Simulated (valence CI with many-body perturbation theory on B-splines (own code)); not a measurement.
## Energy levels of Cm65+

Calculated by valence CI with perturbative core correlation (CI+MBPT): three valence electrons over a frozen Dirac-Fock core [Ar] 3d10, radial functions for each j: 11 s, 11 p, 10 d, 8 f, 5 g, 2 h, with the one-electron correlation potential Σ1 (screened to all orders), the two-electron term Σ2, the three-electron term Σ3, Breit, model QED; selected single and double excitations, second order for the rest, scaled by the run's own slope (own B-spline code, finite nucleus).

No measured spectrum was set against this ion. As an estimate, large intervals hold to a few tenths of a per cent, small ones and those within an open d or f shell to about a per cent.

Levels 136 to 172 of 172, with energies above the lowest level, (4s^2 4p1/2) J=1/2. "Leading %" is the weight of the configuration and term that name the level; weights of strongly mixed levels are sums over their largest components and can fall short. In the jj column 3d3/2^4 stands for four electrons in 3d with j = 3/2. Lifetimes count E1, E2, E3, M1 and M2 decay at the calculated energies, and are blank where another channel may lead or the interval is too uncertain; long ones can be off by a factor of two.

| No. | Configuration | Term | J | E (eV) | Leading % | Second component | Lifetime | Leading jj |
| --- | --- | --- | --- | --- | --- | --- | --- | --- |
| 136 | 4p 4d2 | 2D° | 3/2 | 1755.5 | 29 | 23 % 4p 4d2 2P° | 460 fs | 4p1/2 4d5/2^2 (93 %) |
| 137 | 4p 4d2 | 2F° | 5/2 | 1756.0 | 38 | 24 % 4p 4d2 2D° | 488 fs | 4p1/2 4d5/2^2 (91 %) |
| 138 | 4p2 4d | 4P | 1/2 | 1760.0 | 49 | 25 % 4p2 4d 2P | 64.0 fs | 4p3/2^2 4d3/2 (98 %) |
| 139 | 4p2 4d | 4D | 5/2 | 1760.2 | 27 | 23 % 4p2 4d 2F | 64.0 fs | 4p3/2^2 4d3/2 (96 %) |
| 140 | 4s 4d 4f | 4G° | 5/2 | 1760.6 | 63 | 19 % 4s 4d 4f 2F° | 116 fs | 4s 4d3/2 4f5/2 (94 %) |
| 141 | 4s 4d 4f | 4G° | 7/2 | 1762.8 | 46 | 21 % 4s 4d 4f 2G° | 122 fs | 4s 4d3/2 4f5/2 (88 %) |
| 142 | 4p2 4d | 2F | 7/2 | 1763.8 | 43 | 27 % 4p2 4d 2G | 62.7 fs | 4p3/2^2 4d3/2 (98 %) |
| 143 | 4p 4d2 | 2P° | 1/2 | 1767.7 | 69 | 20 % 4p 4d2 4D° | 505 fs | 4p1/2 4d5/2^2 (96 %) |
| 144 | 4s 4d 4f | 2P° | 3/2 | 1769.8 | 31 | 28 % 4s 4d 4f 4D° | 123 fs | 4s 4d3/2 4f5/2 (94 %) |
| 145 | 4s 4d 4f | 4D° | 1/2 | 1771.7 | 53 | 36 % 4s 4d 4f 2P° | 114 fs | 4s 4d3/2 4f5/2 (94 %) |
| 146 | 4s 4d 4f | 4G° | 9/2 | 1774.6 | 29 | 25 % 4s 4d 4f 4F° | 142 fs | 4s 4d3/2 4f7/2 (95 %) |
| 147 | 4s 4d 4f | 4F° | 7/2 | 1774.8 | 31 | 29 % 4s 4d 4f 2G° | 151 fs | 4s 4d3/2 4f7/2 (89 %) |
| 148 | 4p2 4d | 2D | 3/2 | 1774.9 | 69 | 12 % 4p2 4d 4D | 65.2 fs | 4p3/2^2 4d3/2 (98 %) |
| 149 | 4s 4d 4f | 4P° | 5/2 | 1779.8 | 33 | 27 % 4s 4d 4f 4D° | 146 fs | 4s 4d3/2 4f7/2 (96 %) |
| 150 | 4s 4d 4f | 4H° | 11/2 | 1781.8 | 60 | 27 % 4s 4d 4f 2H° | 148 fs | 4s 4d3/2 4f7/2 (89 %) |
| 151 | 4s 4d 4f | 2G° | 7/2 | 1783.9 | 30 | 26 % 4s 4d 4f 2F° | 123 fs | 4s 4d3/2 4f7/2 (92 %) |
| 152 | 4s 4d 4f | 2H° | 9/2 | 1786.1 | 61 | 18 % 4s 4d 4f 4H° | 150 fs | 4s 4d3/2 4f7/2 (89 %) |
| 153 | 4s 4d 4f | 2F° | 5/2 | 1790.0 | 36 | 24 % 4s 4d 4f 4P° | 120 fs | 4s 4d3/2 4f7/2 (92 %) |
| 154 | 4s 4d 4f | 2P° | 3/2 | 1794.2 | 40 | 29 % 4s 4d 4f 2D° | 118 fs | 4s 4d3/2 4f7/2 (90 %) |
| 155 | 4p2 4d | 2F | 7/2 | 1824.4 | 51 | 38 % 4p2 4d 4D | 106 fs | 4p3/2^2 4d5/2 (99 %) |
| 156 | 4p2 4d | 4F | 9/2 | 1825.0 | 64 | 36 % 4p2 4d 2G | 108 fs | 4p3/2^2 4d5/2 (99 %) |
| 157 | 4s 4d 4f | 4G° | 9/2 | 1830.1 | 54 | 28 % 4s 4d 4f 2G° | 550 fs | 4s 4d5/2 4f5/2 (96 %) |
| 158 | 4s 4d 4f | 4G° | 7/2 | 1831.0 | 31 | 30 % 4s 4d 4f 4F° | 501 fs | 4s 4d5/2 4f5/2 (97 %) |
| 159 | 4s 4d 4f | 4D° | 5/2 | 1832.6 | 42 | 30 % 4s 4d 4f 4F° | 495 fs | 4s 4d5/2 4f5/2 (97 %) |
| 160 | 4p2 4d | 2P | 1/2 | 1833.5 | 59 | 25 % 4p2 4d 2S | 99.6 fs | 4p3/2^2 4d5/2 (98 %) |
| 161 | 4s 4d 4f | 4D° | 3/2 | 1836.2 | 46 | 23 % 4s 4d 4f 4P° | 479 fs | 4s 4d5/2 4f5/2 (97 %) |
| 162 | 4s 4d 4f | 2H° | 11/2 | 1838.7 | 38 | 37 % 4s 4d 4f 4G° | 518 fs | 4s 4d5/2 4f5/2 (81 %) |
| 163 | 4s 4d 4f | 4P° | 1/2 | 1839.3 | 82 | 17 % 4s 4d 4f 4D° | 508 fs | 4s 4d5/2 4f5/2 (99 %) |
| 164 | 4s 4d 4f | 2G° | 7/2 | 1841.0 | 65 | 9 % 4s 4d 4f 4G° | 461 fs | 4s 4d5/2 4f5/2 (87 %) |
| 165 | 4p2 4d | 2D | 5/2 | 1843.8 | 74 | 17 % 4p2 4d 4D | 110 fs | 4p3/2^2 4d5/2 (99 %) |
| 166 | 4s 4d 4f | 4H° | 13/2 | 1844.3 | 100 |  | 1.08 ps | 4s 4d5/2 4f7/2 (100 %) |
| 167 | 4s 4d 4f | 2F° | 5/2 | 1845.0 | 56 | 23 % 4s 4d 4f 2D° | 495 fs | 4s 4d5/2 4f5/2 (95 %) |
| 168 | 4s 4d 4f | 2D° | 3/2 | 1847.2 | 53 | 30 % 4s 4d 4f 4P° | 492 fs | 4s 4d5/2 4f5/2 (85 %) |
| 169 | 4s 4d 4f | 4F° | 9/2 | 1848.8 | 57 | 32 % 4s 4d 4f 2G° | 724 fs | 4s 4d5/2 4f7/2 (93 %) |
| 170 | 4s 4d 4f | 2H° | 9/2 | 1851.1 | 60 | 19 % 4s 4d 4f 2G° | 437 fs | 4s 4d5/2 4f5/2 (84 %) |
| 171 | 4s 4d 4f | 2P° | 1/2 | 1853.5 | 74 | 19 % 4s 4d 4f 4D° | 467 fs | 4s 4d5/2 4f5/2 (95 %) |
| 172 | 4p2 4d | 2P | 3/2 | 1854.4 | 45 | 26 % 4p2 4d 2D | 91.2 fs | 4p3/2^2 4d5/2 (98 %) |

Where two levels of one J and parity lie close, their mixing, g and order are uncertain.

Timing: the calculation behind this took 1.9 min (wall time) on one thread of Arm Neoverse V1. The host was shared with other jobs, which can slow a run.
